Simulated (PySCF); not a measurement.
H$_{2}$Al (SMILES [AlH2+]), charge +1, singlet, at a GFN2-xTB geometry (such geometries of metal compounds can be far from the true shape); PySCF with M062X/6-31+G*, IEF-PCM(water).

PySCF was given this input:
```python
from pyscf import gto, scf, dft, solvent

mol = gto.Mole()
mol.atom = '''
    Al    0.00000000    0.00000000    0.00000000
    H    -0.00000000   -0.00000000   -1.52459625
    H     0.00000000    0.00000000    1.52459625
'''
mol.basis = '6-31+g*'
mol.charge = 1
mol.verbose = 4
mol.build()

mf = dft.RKS(mol)
mf.xc = 'm062x'
mf = mf.PCM()
mf.with_solvent.method = 'IEF-PCM'
mf.with_solvent.eps = 78.3553
mf.with_solvent.r_probe = 0.5
mf.kernel()
mf.analyze()
```

Output, abridged:

```
PySCF version 2.14.0

[INPUT] verbose = 4
[INPUT] num. atoms = 3
[INPUT] num. electrons = 14
[INPUT] charge = 1
[INPUT] spin (= nelec alpha-beta = 2S) = 0
[INPUT] symmetry False subgroup None
[INPUT] Mole.unit = angstrom
[INPUT] Symbol           X                Y                Z      unit          X                Y                Z       unit  Magmom
[...]
nuclear repulsion = 9.19797362047821
number of shells = 14
number of NR pGTOs = 63
number of NR cGTOs = 26
basis = 6-31+g*
ecp = {}

******** <class 'pyscf.solvent._attach_solvent.PCMRKS'> ********
method = PCMRKS
initial guess = minao
damping factor = 0
level_shift factor = 0
DIIS = <class 'pyscf.scf.diis.CDIIS'>
diis_start_cycle = 1
diis_space = 8
diis_damp = 0
SCF conv_tol = 1e-09
SCF conv_tol_grad = None
SCF max_cycles = 50
direct_scf = True
direct_scf_tol = 1e-13
XC library pyscf.dft.libxc version 7.1.2
    S. Lehtola, C. Steigemann, M. J. T. Oliveira, and M. A. L. Marques,  SoftwareX 7, 1–5 (2018)
XC functionals = m062x
    Y. Zhao and D. G. Truhlar,  Theor. Chem. Acc. 120, 215 (2008)
    Y. Zhao and D. G. Truhlar,  Theor. Chem. Acc. 120, 215 (2008)
radial grids:
    Treutler-Ahlrichs [JCP 102, 346 (1995); DOI:10.1063/1.469408] (M4) radial grids

becke partition: Becke, JCP 88, 2547 (1988); DOI:10.1063/1.454033
pruning grids: <function nwchem_prune>
grids dens level: 3
symmetrized grids: False
atomic radii adjust function: <function treutler_atomic_radii_adjust>
small_rho_cutoff = 0
******** <class 'pyscf.solvent.pcm.PCM'> (In testing) ********

WARN: PCM is an experimental feature. It is still in testing.
Features and APIs may be changed in the future.

lebedev_order = 29 (302 grids per sphere)
eps = 78.3553
frozen = False
Set gradient conv threshold to 3.16228e-05
Initial guess from minao.
tot grids = 38800
PCM E_diel = -3.78442131199418e-05
Solvent Energy = -3.78442131199418e-05
init E= -243.351422830004
[...]
PCM E_diel = -0.099129561503294
Solvent Energy = -0.099129561503294
cycle= 1 E= -243.329156127656  delta_E= 0.0223  |g|= 0.148  |ddm|= 1.31
[...]
PCM E_diel = -0.096671247927881
Solvent Energy = -0.096671247927881
cycle= 2 E= -243.343813920646  delta_E= -0.0147  |g|= 0.0207  |ddm|= 0.553
[...]
PCM E_diel = -0.0967434500720133
Solvent Energy = -0.0967434500720133
cycle= 3 E= -243.343982310446  delta_E= -0.000168  |g|= 0.00338  |ddm|= 0.0432
[...]
PCM E_diel = -0.0967180896770074
Solvent Energy = -0.0967180896770074
cycle= 4 E= -243.3439876625  delta_E= -5.35e-06  |g|= 0.000311  |ddm|= 0.00693
[...]
PCM E_diel = -0.0967195507574913
Solvent Energy = -0.0967195507574913
cycle= 5 E= -243.343987747626  delta_E= -8.51e-08  |g|= 4.87e-05  |ddm|= 0.000957
[...]
PCM E_diel = -0.0967193091167834
Solvent Energy = -0.0967193091167834
cycle= 6 E= -243.343987748857  delta_E= -1.23e-09  |g|= 2.29e-06  |ddm|= 0.000116
[...]
PCM E_diel = -0.0967193377735051
Solvent Energy = -0.0967193377735051
cycle= 7 E= -243.343987748861  delta_E= -3.47e-12  |g|= 1.13e-07  |ddm|= 5.9e-06
[...]
PCM E_diel = -0.0967193384423898
Solvent Energy = -0.0967193384423898
Extra cycle  E= -243.343987748861  delta_E= 1.71e-13  |g|= 1.35e-08  |ddm|= 4.25e-07
converged SCF energy = -243.343987748861
**** SCF Summaries ****
Total Energy =                        -243.343987748860627
Nuclear Repulsion Energy =               9.197973620478209
One-electron Energy =                 -351.688386785859507
Two-electron Energy =                   99.243144754963083
Two-electron Coulomb Energy =          118.330061854715566
DFT Exchange-Correlation Energy =      -19.086917099752476
HOMO-LUMO gap [eV] =                     9.948599379029998
**** MO energy ****
[...]
 ** Mulliken pop on meta-lowdin orthogonal AOs  **
 ** Mulliken pop  **
[...]
 ** Mulliken atomic charges  **
charge of    0Al =      1.00158
charge of    1H =     -0.00079
charge of    2H =     -0.00079

WARN: System has nonzero charge 1; the dipole moment is origin-dependent.
Location of origin: [0. 0. 0.]

Dipole moment(X, Y, Z, Debye):  0.00000, -0.00000, -0.00000
```
